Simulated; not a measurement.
CH3ClSi, SMILES `[SiH3][C]Cl` (charge 0, multiplicity 3).

Cartesian coordinates (Å):
SMILES: [SiH3][C]Cl
```xyz
6

Si    -0.5937     0.0032    -0.0236
C      1.1619    -0.4618    -0.2262
Cl     2.6524     0.1028     0.1751
H     -1.4022    -1.0470    -0.6868
H     -0.9540     0.0802     1.4188
H     -0.8644     1.3226    -0.6574
```
Charge 0, spin multiplicity 3.

Problem. Give the CASSCF energy and the corrected energy for frozen-core SC-NEVPT2@CASSCF(2e,2o)/cc-pVTZ // PBE0-D3(BJ)/def2-TZVP.

Solution. 
A triplet with two electrons in two orbitals is a single configuration, so the natural occupations are 1.00, 1.00 by construction and CASSCF equals ROHF. The CASSCF energy comes out as -787.9941 Ha and the corrected energy comes out as -788.4217 Ha.
